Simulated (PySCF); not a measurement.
Finite-field polarisability of P²⁺ (phosphorus, charge +2)

[Ne] 3s2 3p1, 2P determinant. All numbers are calculated (PySCF 2.14, the spin-free X2C one-electron Hamiltonian (Gaussian nucleus), in aug-cc-pVQZ-DK (7s6p4d3f2g, 84 functions)). Frozen: [Ne]. Energy changes in a uniform field (μhartree):

| axis | F (au) | HF | MP2 | CCSD | CCSD(T) |
| --- | --- | --- | --- | --- | --- |
| x | 0.0045 | -98.449 | -95.753 | -94.660 | -94.586 |
| x | 0.009 | -393.817 | -383.041 | -378.668 | -378.372 |
| y | 0.0047 | -99.854 | -97.630 | -96.027 | -95.994 |
| y | 0.0094 | -399.506 | -390.613 | -384.204 | -384.071 |

By symmetry the remaining axis equals x.

Task: Derive α along x at CCSD(T) from the two fields.

Result: With ΔE = −αF²/2 − γF⁴/24, α = −(16 ΔE(F) − ΔE(2F))/(6F²) = 9.342 bohr³.

Task: And the mean polarisability at each level?

Result: The components xx, yy, zz at CCSD(T) are 9.342, 8.690, 9.342, the third axis being equal by symmetry to one of the two computed. Means: HF 9.495, MP2 9.251, CCSD 9.130, CCSD(T) 9.125 bohr³.
